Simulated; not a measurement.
TiCp2(CO3) (C11H10O3Ti). Charge 0, multiplicity 1. Geometry r2SCAN-D4/def2-SVP, basis def2-TZVP.

```tsv
run	HOMO (eV)	LUMO (eV)
A	-8.89	-0.74
B	-5.79	-4.05
C	-6.85	-2.90
D	-6.99	-2.84
E	-6.39	-3.49
F	-5.99	-3.93
```

Single mean-field runs in def2-TZVP are fitted with def2-universal-jkfit.

Q: The runs used PBE, PBE0, r2SCAN, r2SCAN0, r2SCANh, ωB97M-V. Estimate which is which.

A: A ωB97M-V (range-separated); B PBE (0 % exact exchange); C PBE0 (25 % exact exchange); D r2SCAN0 (25 % exact exchange); E r2SCANh (10 % exact exchange); F r2SCAN (0 % exact exchange). Exact exchange lowers occupied and raises empty levels; among semilocal functionals meta-GGAs tend to open the gap a little, and such runs are hard to tell apart. The gap grows from 1.74 eV (PBE) to 8.15 eV (ωB97M-V).

Cost: 6 timed runs behind this (inputs of 25 atoms) took 6.5 to 14 s of wall time each (median 9.3 s), on one NVIDIA H100 GPU, with 2 threads of AMD EPYC 7R13. The hosts and some GPUs were shared with other jobs. The program was a development build.
